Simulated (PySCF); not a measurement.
Inner-shell spinors of the heavy atoms in `B[C@@H]1C[Se][C@@H]1F`, C₃H₆BFSe

Geometry:
```tsv
atom	x (Å)	y (Å)	z (Å)
B1	1.143	-0.831	-0.835
C2	0.160	-0.240	0.220
C3	-1.362	-0.434	0.078
Se4	-1.723	1.396	0.720
C5	0.229	1.266	0.502
F6	0.706	1.982	-0.559
H7	0.830	-1.813	-1.469
H8	2.254	-0.374	-0.956
H9	0.517	-0.778	1.128
H10	-1.801	-1.209	0.719
H11	-1.709	-0.575	-0.955
H12	0.795	1.576	1.393
```

Calculated values (PySCF integrals, density fitting): core levels, PBE0/pcJ-1 (dyall-v2z on Se), isolated molecule, Gaussian nuclear model, structure from PBE0-D3(BJ)/def2-SVP.

Spinor energies are not binding energies: they lack relaxation and carry the functional's self-interaction error, while the splittings of deep shells compare well with spectra.

Problem. List the spinor energies −ε of Se4 between 25 eV and 9 keV with their spin–orbit splittings (2c X2C, spin–orbit coupling included (SNSO)).

Solution. 
| shell | −ε (eV) | splitting (eV) |
| --- | --- | --- |
| 2s | 1627.1 |  |
| 2p1/2 | 1457.9 | 41.62 |
| 2p3/2 | 1416.3 |  |
| 3s | 221.72 |  |
| 3p1/2 | 163.45 | 5.97 |
| 3p3/2 | 157.48 |  |
| 3d3/2 | 57.06 | 0.90 |
| 3d5/2 | 56.16 |  |

Problem. What binding energies does ΔSCF with one localised hole give?

Solution. 
```json
{"atom": "Se4", "line": "3d5/2", "binding energy (eV)": "61.11", "−ε less binding energy (eV)": "-4.95", "partner line (eV)": "3d3/2 62.01"}
```

−ε falls short of the binding energy where the functional's self-interaction lifts the orbital by more than relaxation lowers the ion. The partner line adds the orbital splitting. Absolute values are off by a few eV, shifts between compounds are better.

Run time: the PySCF run behind this (12 atoms in its input) needed 2 min of wall time on one thread of Arm Neoverse V2, with a peak memory of 1.4 GiB. The host was shared with other jobs, which can slow a run.
